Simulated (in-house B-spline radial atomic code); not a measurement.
Configurations of neutral lawrencium, with energies counted from [Rn] 5f14 7s2 7p1. Level of theory: Dirac-Hartree-Fock, average of configuration, Fermi nucleus of rms radius 5.94651 fm; calculated with a B-spline radial code for spherical atoms. Energies include first-order Breit, QED and recoil terms.

Occupations are held fixed; configurations that lie above the ionisation limit could autoionise.

```tsv
configuration	E - E(ref) (eV)	highest orbital	its <r> (bohr)
[Rn] 5f14 7s2 9d1	3.2577	9d5/2	39.47
[Rn] 5f14 7s1 7p1 7f1	7.4364	7f5/2	31.06
[Rn] 5f14 7s1 7p1 9f1	7.7055	9f5/2	66.82
[Rn] 5f13 5g1 7s2 7p1	17.703	5g7/2	27.49
[Xe] 4f14 5d9 5f14 6s2 6p6 7s2 7p2	172.04	7p3/2	4.851
[Xe] 4f14 5d9 5f14 6s2 6p6 7s2 7p1 7g1	176.44	7g7/2	63.48
```

Task: Order these further configurations by energy, lowest first.
A. [Rn] 5f14 7s2 9s1
B. [Rn] 5f14 5g1 7s2
C. [Rn] 5f14 6f1 7s1 7p1
D. [Rn] 5f14 7s1 7p1 8f1
E. [Rn] 5f14 6f1 7s2

Result: A (2.6457 eV), E (2.8905 eV), B (3.1985 eV), C (7.1288 eV), D (7.6042 eV).

Task: How far above the reference does [Rn] 5f14 7s2 7d1 lie?

Result: 2.4681 eV; its least bound orbital is 7d5/2 with <r> = 13.41 bohr.

Time and hardware: 13 timed runs behind this took 1.2 to 6.3 s of wall time each (median 3.9 s), on one thread (processor not recorded).
